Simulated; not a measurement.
Fm4+, 96 electrons, occupied as [Rn] 5f8 6d2 (not the ground configuration). Method: scalar-relativistic Kohn-Sham, LDA (Slater exchange, VWN5 correlation), spin-unpolarised, spherical densities, finite nucleus; Fermi nuclear charge, rms radius 5.89 fm (estimated from 0.836 A^(1/3) + 0.57 fm); computed with a radial shooting solver on a logarithmic mesh with Libxc functionals.

Unscreened Slater integrals over Kohn-Sham orbitals (hartree).

integral      value
F0(6d,6d)   0.45250
F2(6d,6d)   0.24644
F4(6d,6d)   0.16712
F0(6d,5f)   0.55200
F2(6d,5f)   0.18339
F4(6d,5f)  0.096472
G1(6d,5f)  0.081476
G3(6d,5f)  0.068176
G5(6d,5f)  0.053581
F0(6d,6p)   0.51129
F2(6d,6p)   0.25563
G1(6d,6p)   0.28623
G3(6d,6p)   0.18157
F0(6d,6s)   0.53580
G2(6d,6s)   0.14477
F0(5f,5f)   0.92624
F2(5f,5f)   0.46822
F4(5f,5f)   0.30909
F6(5f,5f)   0.22826
F0(5f,6p)   0.70703
F2(5f,6p)   0.30459
G2(5f,6p)   0.17652
G4(5f,6p)   0.13516
F0(5f,6s)   0.81236
G3(5f,6s)   0.23835
F0(6p,6p)   0.61613
F2(6p,6p)   0.33873
F0(6p,6s)   0.66998
G1(6p,6s)   0.41381
F0(6s,6s)   0.74964

Derived for the open shells (J is the average intra-shell exchange parameter used in DFT+U). 5f: F4/F2 = 0.660, F6/F2 = 0.488, J = (286 F2 + 195 F4 + 250 F6)/6435 = 0.03904 hartree. 6d: Racah B = F2/49 - 5 F4/441 = 0.003135 hartree, C = 35 F4/441 = 0.01326 hartree, C/B = 4.23, F4/F2 = 0.678, J = (F2 + F4)/14 = 0.02954 hartree.

The run behind this needed 0.32 s of wall time on one thread (processor not recorded).
